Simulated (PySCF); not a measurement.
## 33S chemical shifts

Relativity neglected, no solvent model, equivalent nuclei averaged, one conformer. GFN2-xTB structure; σ from GIAO-PBE0/pcSseg-1; PySCF 2.14.0 with density-fitted response routines.

Shieldings were converted by a linear fit to measured shifts: 33S: δ = 158.28 − 0.937σ (rms 33.3 ppm, 20 shifts vs sulfate, solution or neat liquid). A few per cent of atoms miss by over 2 rms, more outside the fitted compound classes.

Problem. Give the 33S shifts of `C#C[SiH2]O[SiH2]S[SiH2]S`, `NC[C@]1([SiH3])CCCSC1`, `C#C[SiH2][C@@H]1[SiH2]SCC1=O`.

Solution. 
| compound | environment | δ (ppm) |
| --- | --- | --- |
| [CH:1]#[C:2][SiH2:3][O:4][SiH2:5][S:6][SiH2:7][SH:8] | S6: sulfur bonded to 2 Si | -545 |
| [CH:1]#[C:2][SiH2:3][O:4][SiH2:5][S:6][SiH2:7][SH:8] | S8: sulfur bonded to Si, H | -558 |
| NC[C@]1([SiH3])CCCSC1 | sulfide sulfur | -343 |
| C#C[SiH2][C@@H]1[SiH2]SCC1=O | sulfur bonded to C, Si, in a 5-membered ring | -521 |

Problem. Match the shifts -257, -370, -516, -593 ppm to `CSC[SiH2][SiH2]F`, `C#C[Si@@H]1C=C(SC)[SiH2]O1`, `CN1CC[SiH2]S[Si@@H]1N`, `CN[Si@@H]1CC[Si@H](S)N1`.

Solution. -257: C#C[Si@@H]1C=C(SC)[SiH2]O1 (sulfide sulfur); -370: CSC[SiH2][SiH2]F (sulfide sulfur); -516: CN[Si@@H]1CC[Si@H](S)N1 (sulfur bonded to Si, H); -593: CN1CC[SiH2]S[Si@@H]1N (sulfur bonded to 2 Si, in a 6-membered ring).

Run times: 7 timed runs behind this (PBE0/pcSseg-1 NMR shielding; inputs of 15 to 24 atoms) needed 33 to 84 s of wall time each (median 64 s), on one thread of various Arm Neoverse processors. The hosts were shared, so the times are rough.
